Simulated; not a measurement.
Consider the ligand exchange at a B–S bond: `BSC#C` + ethanol → `BOCC` + `C#CS`.

Gas-phase electronic energies from the program, PBE0-D4/def2-TZVP geometries. CBS: MP2 limit from def2 TZ/QZ plus the TZ coupled-cluster correction, frozen cores. This one scheme is used for every species. DFT in def2-TZVPP. One conformer a species, not always the lowest.

CCSD(T)/CBS gives -89.7 kJ/mol.

Another level gave -104.2 kJ/mol. Which?
A. r2SCAN/def2-TZVPP
B. RPA@PBE/def2-TZVPP
C. CCSD/def2-TZVPP
D. HF/def2-TZVPP

C. CCSD/def2-TZVPP -104.2, r2SCAN -73.2, RPA@PBE/def2-TZVPP -91.1, HF/def2-TZVPP -157.3 kJ/mol.

What do rigid-rotor, harmonic-oscillator terms from PBE0-D4/def2-TZVP frequencies (298.15 K, 1 bar) make of the CCSD(T)/CBS value? (Best estimate.)

Computed: ΔZPE = -6.4 kJ/mol, ΔH = -94.6 kJ/mol, ΔS = 10 J/(mol·K), ΔG = -97.6 kJ/mol.

Largest T1 diagnostic among the species: 0.014.

The D4 term adds +3.1 kJ/mol with B3LYP and +1.2 kJ/mol with PBE0; it sums over pairs of atoms, weighted by their polarisabilities, and B3LYP, whose exchange is more repulsive, gets the larger term. From r2SCAN to r2SCAN0 (25 % exact exchange), in def2-TZVPP and without D4, ΔE moves by −3.6 kJ/mol. At CCSD(T), def2-SVP lies −18.0 kJ/mol from the extrapolated value and def2-TZVPP −1.8 kJ/mol.

B3LYP here is the variant with VWN-RPA as its local correlation; programs differ in this.

CCSD(T)/CBS has its own doubt, a few kJ/mol and more with outer-core shells, so smaller differences from it don't rank the levels.

Wall-clock times of runs on species here (5 to 11 atoms): CCSD(T)/def2-SVP single point (4 runs), 0.8 to 2.3 s each; PBE0-D4/def2-TZVPP single point (4 runs), 1.7 to 2.7 s each; CCSD(T)/def2-TZVPP single point (4 runs), 11 to 57 s each; PBE0-D4/def2-TZVP vibrational analysis (4 runs), 43 s to 1.7 min each. They ran on 2 to 4 threads of Arm Neoverse V1 or Intel Xeon Platinum 8259CL (where recorded). Some hosts were shared, and the program was a development build.
